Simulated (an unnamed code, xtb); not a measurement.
One start relaxed at several levels (xtb for GFN2-xTB, else the unnamed code in def2-TZVP; the unnamed code runs restricted): CH7ClSi2 (intended: SMILES C[SiH2][SiH2]Cl), all coordinates scaled by 1.40.

```xyz
11

C      1.0601    -1.7103     1.1873
Si    -1.0877    -0.4366     0.4189
Si    -0.2581     2.0450    -1.2904
Cl     1.2755     1.1463    -3.6208
H      1.9466    -0.7617     2.0395
H      0.6530    -2.9437     2.0385
H      1.8560    -2.1813    -0.0605
H     -2.2583    -1.6908    -0.7185
H     -2.1445     0.1888     2.0707
H      0.9037     3.3021    -0.1471
H     -1.9463     3.0421    -1.9177
```
Charge 0, spin multiplicity 1.

Bonds are judged by distance (1.2 times the sum of covalent radii, 1.32 for bridging hydrogen, 1.5 where pieces are held stiffly; atoms across a flat four-ring of two O, N, S or halogen bridges, and doubly bridged s-block atoms, are not joined).

| level | first stationary point | lowering from it (kcal/mol) | final structure | point group | Cl–Si bonds (Å) | C–Si bonds (Å) | Si–Si bonds (Å) | lowest mode (cm⁻¹) | rough cost (core-s, shared machine) |
|---|---|---|---|---|---|---|---|---|---|
| GFN2-xTB | very flat minimum (lowest mode 18 cm⁻¹; its symmetry is not resolved) | 0.0 | same bonds | C1 | 2.033 | 1.901 | 2.317 | 18 | - |
| PBE | minimum | 0.0 | same bonds | C1 | 2.087 | 1.886 | 2.352 | 47 | 400 |
| B3LYP (VWN5) | minimum | 0.0 | same bonds | C1 | 2.087 | … | … | 48 | 600 |

Problem. Estimate the withheld B3LYP (VWN5) entries.

Solution. 
- B3LYP (VWN5), C–Si bonds (Å): 1.882
- B3LYP (VWN5), Si–Si bonds (Å): 2.353
